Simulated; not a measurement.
Computed with an electronic-structure code on PBE0-D4/def2-TZVP structures; ΔE is electronic, products minus reactants. CCSD(T)/CBS adds triple-zeta CCSD(T) − MP2 to the extrapolated MP2 energy (def2 sets, frozen cores). One conformer a species, not always the lowest.

Consider the ligand exchange at a B–C bond: `CCCBO` + `CCO` → `CCOBO` + `CCC`.

```json
{"species": "`CCCBO`", "HF/CBS(def2) energy (Eh)": "-218.54599"}
{"species": "`CCO`", "HF/CBS(def2) energy (Eh)": "-154.15752"}
{"species": "`CCOBO`", "HF/CBS(def2) energy (Eh)": "-254.44578"}
{"species": "`CCC`", "HF/CBS(def2) energy (Eh)": "-118.31736"}
```

Task: Work out ΔE.

Result: ΔE = (-254.44578) + (-118.31736) − (-218.54599) − (-154.15752) = -0.05963 Eh = -156.6 kJ/mol. CCSD(T)/CBS gives -139.7 kJ/mol.

Largest T1 diagnostic among the species: 0.012.

In def2-TZVPP, CCSD(T) changes the Hartree–Fock value by +14.2 kJ/mol (the triples alone add +1.1 kJ/mol) and MP2 changes it by +13.0 kJ/mol.

Wall-clock times of runs on species here: CCSD(T)/def2-TZVPP single point (4 runs), 30 s to 4.1 min each. They ran on 2 to 4 threads of Arm Neoverse V1 (where recorded). Some shared hosts; development build.
